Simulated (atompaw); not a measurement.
## Building the PAW (atompaw) potential for berkelium (LDA (PW92), scalar-relativistic).

The input file (atompaw 4.2.0.5):

```
Bk 97
LDA-PW scalarrelativistic loggrid 2001 logderivrange -6 5 276
7 7 6 5 0 0
7 0 1.5
7 1 0
6 2 0
5 3 9
0 0 0
c
c
c
c
c
v
v
c
c
c
c
v
v
c
c
c
v
c
v
3
3.00 2.45 2.50 2.70
n
n
y
1.8
n
y
0.3
n
custom polynom vanderbiltortho gaussian
bessel
2.30
3.00
3.00
3.00
3.00
3.00
1.00
1.00
PWSCFOUT
UPFDX 0.0125d0 UPFXMIN -7.d0 UPFZMESH 97.d0
END
```

Command:

```bash
atompaw < Bk.input > Bk.log
```

Output (summary file):

```
Completed calculations for Bk (AE)

 Exchange-correlation type: LDA, Perdew-Wang correlation

 Radial integration grid is logarithmic
 r0 =   7.1773326E-05 h =   6.9620126E-03   n =      2001 rmax =   8.0000000E+01

 Scalar relativistic calculation

 AEatom converged in  39 iterations
   nz     =  97.00
   delta  =       7.471503172869E-15

 All Electron Orbital energies:
  n  l      occupancy      energy
  1  0      2.0000000E+00 -9.7222871E+03
  2  0      2.0000000E+00 -1.8557902E+03
  3  0      2.0000000E+00 -4.7651556E+02
  4  0      2.0000000E+00 -1.2517646E+02
  5  0      2.0000000E+00 -2.8594946E+01
  6  0      2.0000000E+00 -4.2557420E+00
  7  0      1.5000000E+00 -4.9688979E-01
  2  1      6.0000000E+00 -1.5094945E+03
  3  1      6.0000000E+00 -3.8169761E+02
  4  1      6.0000000E+00 -9.4303649E+01
  5  1      6.0000000E+00 -1.8776418E+01
  6  1      6.0000000E+00 -1.9922653E+00
  7  1      0.0000000E+00 -2.2021172E-01
  3  2      1.0000000E+01 -3.0655533E+02
  4  2      1.0000000E+01 -6.5734988E+01
  5  2      1.0000000E+01 -9.1546394E+00
  6  2      0.0000000E+00 -2.8076251E-01
  4  3      1.4000000E+01 -3.6273593E+01
  5  3      9.0000000E+00 -5.0657367E-01

 Total energy
   Total                    :   -64123.42184184357757

 ---
 Completed calculations for Bk (SC)

 Exchange-correlation type: LDA, Perdew-Wang correlation

 Radial integration grid is logarithmic
 r0 =   7.1773326E-05 h =   6.9620126E-03   n =      2001 rmax =   8.0000000E+01

 Scalar relativistic calculation

 SCatom converged in   5 iterations
   nz     =  97.00
   delta  =       1.070862683130E-14

 Valence Electron Orbital energies:
  n  l      occupancy      energy
   6  0      2.0000000E+00 -4.2557420E+00
   7  0      1.5000000E+00 -4.9688980E-01
   6  1      6.0000000E+00 -1.9922653E+00
   7  1      0.0000000E+00 -2.2021172E-01
   6  2      0.0000000E+00 -2.8076251E-01
   5  3      9.0000000E+00 -5.0657367E-01

 Total energy
   Total                    :   -64123.42184183200879
   Valence                  :    -1195.41207678573392

 PAW parameters:
       lmax =            3
         rc =    3.0128780282955314
        irc =         1530
   rc_shape =    2.4620444515346223
    rc_vloc =    2.5140090826498036
    rc_core =    2.7141069469314449
   Vloc: truncated form - Vps(r)=A.sin(qr)/r for r<rc
   Projector type: polynomial pseudization + Vanderbilt ortho.
   Gaussian compensation charge shape with gausstol =   1.0000E-04

 Number of basis functions     8
 No.   n  nodes  l      Energy         Cp coeff         Occ
  1    6    5    0   -0.4255742E+01 -0.2927895E+00  0.2000000E+01
  2    7    6    0   -0.4968898E+00  0.8729114E+01  0.1500000E+01
  3    6    4    1   -0.1992265E+01  0.2355052E+01  0.6000000E+01
  4    7    5    1   -0.2202117E+00  0.2028019E+03  0.0000000E+00
  5    6    3    2   -0.2807625E+00  0.3174868E+02  0.0000000E+00
  6  999    4    2    0.1800000E+01  0.8164024E+01  0.0000000E+00
  7    5    1    3   -0.5065737E+00 -0.5196930E+01  0.9000000E+01
  8  999    2    3    0.3000000E+00 -0.1108541E+02  0.0000000E+00

 Eigenvalues of overlap operator (in the basis of projectors):
    1        4.20036104E-01
    2        9.47574382E-01
    3        1.58298753E+00
    4        2.09907770E+00
    5        1.69993264E+01
    6        1.95713311E+01
    7        8.50361556E+01
    8        1.97667009E+02

 Orbital leakage outside PAW augmentation regions
   orb  is_core?  %out_of_sphere
   1 0    T           0.00
   2 0    T           0.00
   3 0    T          -0.00
   4 0    T          -0.00
   5 0    T           0.00
   6 0    F           0.20
   7 0    F          70.00
   2 1    T           0.00
   3 1    T          -0.00
   4 1    T          -0.00
   5 1    T           0.00
   6 1    F           2.76
   7 1    F          93.21
   3 2    T          -0.00
   4 2    T           0.00
   5 2    T           0.00
   6 2    F          49.02
   4 3    T           0.00
   5 3    F           2.06

 Summary of PAW energies
   Total valence energy     :  -1195.41208113789980
   Smooth energy            :    219.31572331863515
   One center               :  -1414.72780445653484
   Smooth kinetic           :    132.09180524924085
   Vloc energy              :     68.18824280105682
   Smooth exch-corr         :    -19.30152640766325
   One-center xc            :   -990.03577301249607
```

The run took about 14 s on one core of a shared server CPU.
